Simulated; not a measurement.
Species: the mendelevium ion Md2+. Configuration: [Rn] 5f12 7p1 (not the ground configuration). All-electron calculation, scalar-relativistic Kohn-Sham, SOGGA, spin-polarised, spherical densities, point nucleus; open shells are filled with parallel spins first (spin-orbit coupling, left out, can overturn this in heavy ions). Program: a radial shooting solver on a logarithmic mesh with Libxc functionals.

Normalised radial functions P(r) = r R(r), r in bohr:

r            7p up
0.0008041   0.0008
0.0009436   0.0011
0.001107    0.0014
0.00131     0.0018
0.001537    0.0023
0.001804    0.0029
0.002117    0.0037
0.002484    0.0047
0.002915    0.0060
0.003421    0.0076
0.004015    0.0097
0.004711    0.0122
0.005529    0.0153
0.00654     0.0192
0.007675    0.0238
0.009007    0.0290
0.01057     0.0351
0.0124      0.0416
0.01456     0.0485
0.01708     0.0551
0.02004     0.0606
0.02352     0.0639
0.0276      0.0635
0.03239     0.0580
0.03832     0.0451
0.04497     0.0253
0.05277    -0.0012
0.06193    -0.0318
0.07267    -0.0613
0.08528    -0.0823
0.1001     -0.0866
0.1174     -0.0679
0.1378     -0.0256
0.1617      0.0322
0.1913      0.0904
0.2245      0.1201
0.2635      0.1061
0.3092      0.0449
0.3628     -0.0464
0.4258     -0.1327
0.4997     -0.1743
0.5864     -0.1453
0.6881     -0.0478
0.8075      0.0871
0.9476      0.2122
1.121       0.2852
1.315       0.2722
1.544       0.1757
1.812       0.0139
2.126      -0.1802
2.495      -0.3673
2.928      -0.5117
3.436      -0.5900
4.032      -0.5818
4.731      -0.4865
5.597      -0.3391
6.568      -0.2043
7.708      -0.1022
9.045      -0.0410
10.61      -0.0129
12.46      -0.0031

7p up: eigenvalue -12.689 eV, 5 radial nodes at r = 0.0524, 0.148, 0.336, 0.730, 1.83 bohr, <r> = 3.99 bohr, 90 % of the charge inside 5.64 bohr.

Run time: the calculation behind this needed 0.59 s of wall time on one thread (processor not recorded).
